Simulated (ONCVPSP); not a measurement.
Cutoff test, lutetium, ONCV

ONCVPSP 4.0.1 input, shortened (lines: element, Z, core and valence counts, functional; n l f; lmax; l rc ep ncon nbas qcut; lloc lpopt rc5 dvloc0; l nproj debl; icmod fcfact rcfact), PBE, scalar-relativistic:

```
  Lu 71.00    9    4        4      upf
    1    0    2.00
    2    0    2.00
    2    1    6.00
    3    0    2.00
    3    1    6.00
    3    2   10.00
    4    0    2.00
    4    1    6.00
    4    2   10.00
    4    3   14.00
    5    0    2.00
    5    1    6.00
    5    2    1.00
    3
    0    1.30    0.00    4    8    5.40
    1    1.75    0.00    3    6    7.40
    2    1.85    0.00    4    7    5.20
    3    1.25    0.00    4    9   16.10
    4    5    1.20    0.00
    0    1    3.80
    1    2    0.50
    2    2    1.10
    3    1    0.60
    3    5.00    1.75
```

In the p channel the program set the typed energies aside and used -1.703, 0.250 Ha.

Task: For each optimised wave give the share of its norm inside rc, the residual kinetic energy above qcut (Ha) and the cutoffs (Ha) for errors of 10, 1, 0.1 and 0.01 mHa per electron.

Result:

| wave | norm inside rc | residual KE | 10 mHa | 1 mHa | 0.1 mHa | 0.01 mHa |
| --- | --- | --- | --- | --- | --- | --- |
| 5s | 0.673 | 1.6e-02 | 17.2 | 89.4 | 107.3 | 146.6 |
| 5p | 0.795 | 2.7e-06 | 7.4 | 17.5 | 21.8 | 25.3 |
| p projector 2 | 0.046 | 1.5e-06 | 6.0 | 15.1 | 20.9 | 24.8 |
| 5d | 0.386 | 1.2e-04 | 8.2 | 11.1 | 13.9 | 26.2 |
| d projector 2 | 0.173 | 2.5e-04 | 8.8 | 11.9 | 14.5 | 23.0 |
| 4f | 0.903 | 4.2e-07 | 87.1 | 99.4 | 109.2 | 117.0 |

The occupied waves need 99 Ha and 109 Ha for 1 and 0.1 mHa. Note: ghosts flagged at negative energy: s at -31.9 eV; no localised positive-energy state flagged. A true bound ghost makes a file unfit for plane-wave use. 3 of 4 tests not solved or not reliable.

Run time: the ONCVPSP run behind this took 4.2 s on one thread (processor not recorded).
